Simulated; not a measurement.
Values are calculated unless marked as measured or tabulated.
The moscovium ion Mc25+, configuration [Xe] 4f14 5d(3/2: 4, 5/2: 5) 5f(5/2: 6, 7/2: 5) 6s2 (not the ground configuration). Code: a radial shooting solver on a logarithmic mesh with Libxc functionals. Model: Dirac Kohn-Sham, BLYP, spin-unpolarised, spherical densities, finite nucleus; Fermi nuclear charge, rms radius 6.1 fm (estimated from 0.836 A^(1/3) + 0.57 fm).

Radial electron density D(r) = 4 pi r^2 rho(r):

```
   r/bohr * D(r) (the largest magnitude, 238, reaches the edge; | marks zero)
 0.001308 |                         *
 0.001499 |                            *
 0.001717 |                               *
 0.001967 |                                  *
 0.002254 |                                     *
 0.002582 |                                        *
 0.002958 |                                           *
 0.003389 |                                              *
 0.003883 |                                                *
 0.004449 |                                                 *
 0.005097 |                                                 *
 0.005886 |                                                 *
 0.006744 |                                                *
 0.007726 |                                              *
 0.008852 |                                            *
  0.01014 |                                          *
  0.01162 |                                        *
  0.01331 |                                        *
  0.01525 |                                         *
  0.01747 |                                           *
  0.02002 |                                               *
  0.02293 |                                                  *
  0.02628 |                                                    *
   0.0301 |                                                     *
  0.03477 |                                                   *
  0.03983 |                                                *
  0.04563 |                                             *
  0.05228 |                                            *
   0.0599 |                                              *
  0.06862 |                                                  *
  0.07862 |                                                     *
  0.09007 |                                                      *
   0.1032 |                                                  *
   0.1182 |                                            *
   0.1355 |                                       *
   0.1552 |                                      *
   0.1778 |                                         *
   0.2053 |                                          *
   0.2352 |                                       *
   0.2695 |                               *
   0.3088 |                       *
   0.3538 |                  *
   0.4053 |                *
   0.4643 |                 *
    0.532 |               *
   0.6095 |            *
   0.6983 |        *
      0.8 |     *
   0.9166 |  *
    1.059 |*
    1.213 *
    1.389 *
    1.592 *
    1.824 *
    2.089 *
```

D(r) has 5 maxima, at r = 0.00514, 0.0292, 0.0859, 0.202, 0.453 bohr, and minima at 0.0129, 0.0515, 0.148, 0.409 bohr, inside which lie 2.30, 10.45, 30.36, 64.37 electrons.

The run behind this took 0.13 s on one thread (processor not recorded).
